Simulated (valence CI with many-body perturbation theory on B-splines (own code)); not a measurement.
Values are calculated unless marked as measured or tabulated.
# Sensitivity of CI+MBPT for Cm XXIV

Method: relativistic CI+MBPT: five valence electrons over a frozen Dirac-Fock core [Xe] 4f14, a basis of 6 s, 6 p, 5 d, 5 f, 1 g functions for each j, with the one-electron correlation potential Σ1, the two-electron term Σ2, the three-electron term Σ3, Breit, model QED; selected CI, second order for the rest, scaled by the run's own slope (own B-spline code, finite nucleus).

No measured spectrum was set against this ion. As an estimate, terms of the open shell hold to 2 to 4 % of their energy, and close levels can change places. Only levels of the ground parity were solved; by the run's estimate the other parity begins above the list, which can be wrong where configurations are misplaced.

The reference run has the lowest level (5d3/2^4 5d5/2) J=5/2 and an ionisation energy of 612.083 eV. Its largest variational space holds 10000 state functions.

Levels are named by their leading jj configuration (3d3/2^4 stands for four electrons in 3d with j = 3/2), which in mixed levels can hold well under half, so a name can repeat and another be missing. Letters in brackets count levels of one name in rising energy.

Changed runs:
A. Davidson tolerance 2e-05 → 0.0003
B. factor on the speed of light 1 → 100; QED terms on → off
C. box radius (bohr) 7.852 → 2.75
D. start configuration 5d5 → 5s5 (bad on purpose)

Excitation energies of the reference run in cm⁻¹, and shifts in cm⁻¹:

```tsv
Level	Reference	A	C
(5d3/2^3 5d5/2^2) J=5/2 [a]	84734	0	-1.6
(5d3/2^3 5d5/2^2) J=7/2 [a]	107779	0	+1.0
(5d3/2^3 5d5/2^2) J=3/2 [a]	110397	0	+1.5
(5d3/2^3 5d5/2^2) J=11/2	113420	0	+1.7
(5d3/2^3 5d5/2^2) J=9/2	120782	+0.1	+2.5
(5d3/2^3 5d5/2^2) J=5/2 [b]	126174	0	+2.5
(5d3/2^3 5d5/2^2) J=1/2	131356	0	+2.7
(5d3/2^3 5d5/2^2) J=7/2 [b]	135164	0	+3.2
(5d3/2^3 5d5/2^2) J=3/2 [b]	164516	0	+5.0
(5d3/2^2 5d5/2^3) J=5/2 [a]	191892	0	+0.3
(5d3/2^2 5d5/2^3) J=7/2 [a]	207429	0	+1.3
(5d3/2^2 5d5/2^3) J=11/2	211335	0	+2.0
Ionisation energy (eV)	612.083	0	+0.0028
```

Run B ends with another lowest level, (5d3/2^2 5d5/2^3) J=5/2, and an ionisation energy of 625.633 eV.

Run D: It gave no result: a shell was given more electrons than it holds. The program said: "a valence shell holds more than 4l+2 electrons".

Run times: 4 of the runs behind this took 1.9 to 2.2 min of wall time each, on one thread of Intel Xeon Platinum 8259CL (Skylake/Cascade Lake). The hosts were shared with other jobs.
